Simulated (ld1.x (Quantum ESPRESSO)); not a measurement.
**Pseudopotential generation for holmium: TM, LDA (PZ), scalar-relativistic.**

The input file (ld1.x (Quantum ESPRESSO) 7.5):

```
&input
   title='Ho', zed=67., rel=1, dft='PZ', iswitch=3,
   config='[Xe] 4f11 5d0 6s1.5 6p0.5',
   nld=4, rlderiv=3.35, eminld=-4.0, emaxld=5.0, deld=0.02
 /
 &inputp
   pseudotype=2, tm=.true., lloc=0,
   nlcc=.true., rcore=0.30,
   file_pseudopw='Ho.UPF', file_wfcaegen='ae.wfc', file_wfcncgen='nc.wfc', file_beta='beta', file_chi='chi'
 /
4
5P  2  1   6.00   0.00  2.50  2.50  0.0
5D  3  2   0.00   0.00  3.00  3.00  0.0
4F  4  3  11.00   0.00  0.55  0.55  0.0
6S  1  0   1.50   0.00  3.10  3.10  0.0
 &test
   configts(1)='4f11 5p6 5d0 6s1.5 6p0.5'
 /
```

Command:

```bash
ld1.x < Ho.in > Ho.out
```

The program printed (shortened: banner, matrices, multipoles, cross overlaps and the repeated all-electron block are left out):

```
[... start of the log left out ...]
     s(6S/6S) =  1.000000  <r> =   3.9529  <r2> =   17.8280  r(max) =   3.3046
     s(6P/6P) =  1.000000  <r> =   5.7049  <r2> =   37.5397  r(max) =   4.6894

     ------------------------ End of All-electron run ------------------------

     --------------------- Generating NC pseudopotential ---------------------

      Generating local pot.: lloc=0, matching radius rcloc =   3.1000

      Computing core charge for nlcc:

       r > 0.30 : true rho core
       r < 0.30 : rho core = a sin(br)/r    a= 231.69  b=   8.06

      Integrated core pseudo-charge :  30.68

      Wfc   5P  rcut= 2.510  Using Troullier-Martins method

      Wfc   5D  rcut= 2.990  Using Troullier-Martins method

      Wfc   4F  rcut= 0.546  Using Troullier-Martins method

     ------------------- End of pseudopotential generation -------------------

     Computing logarithmic derivative in   3.36718

       Warning: n=4, l=3 expected 0 nodes, found 1
       Setting wfc to zero for this iteration
       (This warning will only be printed once per wavefunction)

 %%%%%%%%%%%%%%%%%%%%%%%%%%%%%%%%%%%%%%%%%%%%%%%%%%%%%%%%%%%%%%%%%%%%%%%%%%%%%%
     Error in routine run_pseudo (1):
     Errors in PS-KS equation
 %%%%%%%%%%%%%%%%%%%%%%%%%%%%%%%%%%%%%%%%%%%%%%%%%%%%%%%%%%%%%%%%%%%%%%%%%%%%%%

     stopping ...
```

The run stopped because the pseudo-atom solver did not find the valence states with the expected number of nodes, which is the usual sign of a ghost state.

The run took about 0.48 s on one core of a shared server CPU.
